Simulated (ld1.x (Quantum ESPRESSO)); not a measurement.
What the settings do to the TM potential of uranium (U)

Base potential:

```
Element                 : uranium (U)
Generator               : ld1.x (Quantum ESPRESSO) 7.5
Type                    : norm-conserving Troullier–Martins (Kleinman–Bylander form)
Functional              : PBEsol
Relativity              : scalar-relativistic
Frozen core             : [Xe] 4f14 5d10
Valence charge          : 14
Reference configuration : 5f3 6s2 6p6 6d1 7s2 7p0
Partial waves           : 6s (bound): rc 1.50 bohr; 6p (bound): rc 3.10 bohr; 6d (bound): rc 3.65 bohr; 5f (bound): rc 1.75 bohr
Local potential         : all-electron potential smoothed inside 1.95 bohr (lloc = -1)
Core correction         : a·sin(br)/r model core, default radius (core density twice the valence density)
```

Occupied shells without a wave of their own: 7s. They enter only through the test configuration that unscreens the potential, and ld1.x also counts them in the model core charge.

Cutoffs, loose and tight: the cutoffs (Ry, on a coarse ladder) from which the occupation-weighted sum of valence levels, in a spherical-Bessel basis at the reference potential, stays within 10 and 1 mRy of its value at 400 Ry. They do not see the model core or the augmentation charge, which bear on the density cutoff. Test errors are all-electron minus pseudo excitation energies from the reference, over the configurations 5f3 6s2 6p6 6d1 7s1 7p0; 5f3 6s2 6p6 6d1 7s0 7p0; 5f3 6s2 6p6 6d0 7s0 7p0; 5f4 6s2 6p6 6d1 7s0 7p0; 5f3 6s2 6p6 6d1.5 7s1.5 7p0; 5f2 6s2 6p6 6d0 7s0 7p0; 5f2 6s2 6p6 6d2 7s2 7p0. A dash means not determined; rows that change the core or the reference have their own tests.

With those shells counted twice in exchange and correlation these files are broken, and their errors move erratically; no question is asked of them.

```tsv
change	outcome	cutoff, loose	cutoff, tight	bound ghosts	largest test error (meV)
base	generated	90 Ry	100 Ry	none	-1738
all radii but the core radius scaled by about 0.80 (s 1.20, p 2.48, d 2.92, f 1.40 bohr); local potential all-electron potential smoothed inside 1.56 bohr (lloc = -1)	failed: run_pseudo: Errors in PS-KS equation	–	–	–	–
all radii but the core radius scaled by about 0.86 (s 1.30, p 2.68, d 3.14, f 1.50 bohr); local potential all-electron potential smoothed inside 1.68 bohr (lloc = -1)	failed: run_pseudo: Errors in PS-KS equation	–	–	–	–
all radii but the core radius scaled by about 1.13 (s 1.70, p 3.50, d 4.12, f 1.98 bohr); local potential all-electron potential smoothed inside 2.20 bohr (lloc = -1)	generated	80 Ry	90 Ry	none	-782
all radii but the core radius scaled by about 1.24 (s 1.86, p 3.84, d 4.52, f 2.16 bohr); local potential all-electron potential smoothed inside 2.42 bohr (lloc = -1)	generated, misses its reference levels by 0.21 eV	70 Ry	80 Ry	none	+412
all radii but the core radius scaled by about 1.35 (s 2.02, p 4.20, d 4.94, f 2.36 bohr); local potential all-electron potential smoothed inside 2.64 bohr (lloc = -1)	failed: run_pseudo: Errors in PS-KS equation	–	–	–	–
```

Reading the sweep of the scale of all radii but the core radius (base = 1) (base included, trends over the rows without a ghost): The generation fails at 0.8, 0.86, 1.35.

Run times: 6 timed runs behind this (3 unconverged or failed) lasted 0.59 to 2.1 s of wall time each (median 1.4 s), on one thread (processor not recorded).
